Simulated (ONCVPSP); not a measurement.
## Pseudopotential generation for Sm (Z = 62): ONCV, PBE, fully relativistic.

ONCVPSP 4.0.1 input, shortened (lines: element, Z, core and valence counts, functional; n l f; lmax; l rc ep ncon nbas qcut; lloc lpopt rc5 dvloc0; l nproj debl; icmod fcfact rcfact), PBE, fully relativistic:

```
  Sm 62.00   10    4        4      upf
    1    0    2.00
    2    0    2.00
    2    1    6.00
    3    0    2.00
    3    1    6.00
    3    2   10.00
    4    0    2.00
    4    1    6.00
    4    2   10.00
    5    0    2.00
    4    3    5.00
    5    1    6.00
    5    2    1.00
    6    0    2.00
    3
    0    2.65    0.00    5    9    2.60
    1    2.00    0.00    3    6    6.20
    2    3.75    0.00    3    8    4.30
    3    1.60    0.00    4    8   12.60
    4    5    1.30    6.00
    0    2    2.50
    1    2    3.90
    2    3    1.00
    3    2    0.60
    3    2.25    1.65
```

Open shells are filled in proportion to 2j + 1.

All-electron outer shells of the reference configuration (PBE, scalar-relativistic, ld1.x):

```
shell  level (eV)  outermost node (bohr)  outermost maximum (bohr)
   5s      -46.72                   0.68                      1.25
   5p      -26.00                   0.73                      1.42
   4f       -7.96                      –                      0.61
   6s       -3.99                   1.67                      3.48
   5d       -2.74                   0.83                      2.01
```

**Question.** Does the generator finish with these settings?

**Answer.** No. ONCVPSP 4.0.1 stopped with "optimize: ERROR ps0norm > uunorm, code will stop": the continuity conditions at rc already need more norm inside rc than the all-electron wave has, so norm conservation cannot be met. It happened in the s channel.

Run time: the ONCVPSP run behind this lasted 0.42 s of wall time on one thread (processor not recorded).
